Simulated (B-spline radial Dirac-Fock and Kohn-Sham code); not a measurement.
# Pu: photoemission with 53.2 eV photons

System: neutral plutonium, configuration [Rn] 5f6 7s2.

The run's input, task.json:

```json
{"items": [{
  "Z": 94,
  "q": 0,
  "cfg": [[1, 0, 2], [2, 0, 2], [2, 1, 6], [3, 0, 2], [3, 1, 6], [3, 2, 10], [4, 0, 2], [4, 1, 6], [4, 2, 10], [4, 3, 14], [5, 0, 2], [5, 1, 6], [5, 2, 10], [5, 3, 6], [6, 0, 2], [6, 1, 6], [7, 0, 2]],
  "A": 244,
  "rrms": 5.8948,
  "do": ["binding", "quiet", "photo"],
  "hv": [44.5, 52.3, 53.2, 65.2, 157.0, 228.0, 359.0, 415.0, 598.0, 763.0, 770.0, 1030.0, 1200.0, 3170.0, 8360.0, 26400.0, 26600.0, 57100.0, 65300.0, 66800.0, 72800.0, 86400.0, 133000.0]
}]}
```

Launch: `python xray_run.py task.json out`

These are calculated numbers from a radial B-spline solver; the model is a relativistic central-field model (Hartree-Slater potential of the initial state, Latter tail, multipole expansion of the photon field, Dirac-Fock thresholds). The asymmetry parameter β is from the dipole term alone. Kinetic energies are from the vacuum level. Open shells are spread statistically over j, without multiplet splitting.

The last column is dσ/dΩ = σ/(4π) · [1 − (β/2) P₂(cos θ)] at θ = 90° from the beam of unpolarised light.

| subshell | electrons | binding (eV) | kinetic (eV) | σ (kb) | β | dσ/dΩ (kb/sr) |
| --- | --- | --- | --- | --- | --- | --- |
| 5f5/2 | 2.57 | 4.67 | 48.53 | 6120 | 0.41 | 537 |
| 5f7/2 | 3.43 | 3.67 | 49.53 | 8200 | 0.40 | 718 |
| 6p1/2 | 2 | 33.82 | 19.38 | 2310 | 1.90 | 271 |
| 6p3/2 | 4 | 23.64 | 29.56 | 1430 | 1.77 | 164 |
| 7s | 2 | 4.93 | 48.27 | 19.1 | -0.80 | 1.22 |

Branching ratios of the spin-orbit partners (statistical value in brackets): 5f 1.34 (1.33), 6p 0.62 (2.00).

At such low photon energies correlation between channels can change these cross sections by tens of per cent.

Run: 9.9 s of CPU time on 1 thread of Neoverse-V1 (shared host), peak memory 0.54 GiB.
